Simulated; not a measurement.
Two isomers of C3H5ClSn: A = `C#[C][SnH]([CH3])[Cl]`, B = `C#C[CH](Cl)[SnH3]`.

Isolated molecules relaxed with PBE0-D4/def2-TZVP; ΔE leaves out vibrations. CBS: MP2 limit from def2 TZ/QZ plus the TZ coupled-cluster correction, frozen cores. Functionals use def2-TZVPP. B3LYP here is the variant with VWN-RPA as its local correlation; programs differ in this. Elements past krypton have def2 core potentials. For Sn outer-core shells are correlated without core-valence functions, which leaves a few kJ/mol of doubt a bond.

A:

```xyz
10

C    -1.1579   -1.4944   -2.1377
C    -0.9546   -0.7348   -1.2228
Sn   -0.5591    0.5804    0.3357
C     1.4860    0.4892    0.8887
Cl   -1.7871   -0.1971    2.1628
H    -1.3453   -2.1689   -2.9420
H    -1.1821    2.1185   -0.0352
H     1.6625    1.1394    1.7445
H     1.7296   -0.5386    1.1546
H     2.1081    0.8064    0.0515
```

B:

```xyz
10

C     0.196   -2.426   -0.268
C     0.092   -1.270   -0.582
C    -0.018    0.124   -0.890
Cl   -1.547    0.504   -1.759
Sn    0.039    1.311    0.943
H     0.287   -3.453   -0.003
H     0.790    0.446   -1.545
H    -1.292    0.828    1.882
H    -0.065    2.951    0.492
H     1.517    0.986    1.731
```

Question: Which is lower in electronic energy at CCSD(T)/CBS, and by how much? (An estimate is asked.)

Answer: The calculation gave: A, by 226.5 kJ/mol.

Question: Give E(B) − E(A) in kJ/mol with ωB97M-V, MP2/def2-TZVPP, B3LYP, HF/def2-TZVPP, CCSD/def2-TZVPP, PBE0-D4, B3LYP-D4. (Estimate.)

Answer: the program gave: ωB97M-V 214.8, MP2/def2-TZVPP 224.0, B3LYP 212.3, HF/def2-TZVPP 239.0, CCSD/def2-TZVPP 222.3, PBE0-D4 205.1, B3LYP-D4 208.0. None reverses the order clearly.

Largest T1 diagnostic: 0.013.

From PBE to PBE0 (25 % exact exchange), in def2-TZVPP and without D4, E(B) − E(A) moves by +9.3 kJ/mol. In def2-TZVPP, CCSD(T) changes the Hartree–Fock value by −19.5 kJ/mol (the triples alone add −2.8 kJ/mol) and MP2 changes it by −15.0 kJ/mol.

Wall times of runs on species here (10 atoms): PBE0-D4/def2-TZVPP single point (2 runs), 2.9 to 3 s each; B3LYP-D4/def2-TZVPP single point (2 runs), 4.6 to 4.9 s each; B97M-V/def2-TZVPP single point, 8 s; PBE0-D4/def2-TZVP relaxation (2 runs), 22 to 35 s each; PBE0-D4/def2-TZVP vibrational analysis, 2.5 min; CCSD(T)/def2-TZVPP single point (2 runs), 2.2 to 3.1 min each. They ran on 4 threads of Arm Neoverse V2 (where recorded). Some hosts were shared with other jobs. The program was a development build.
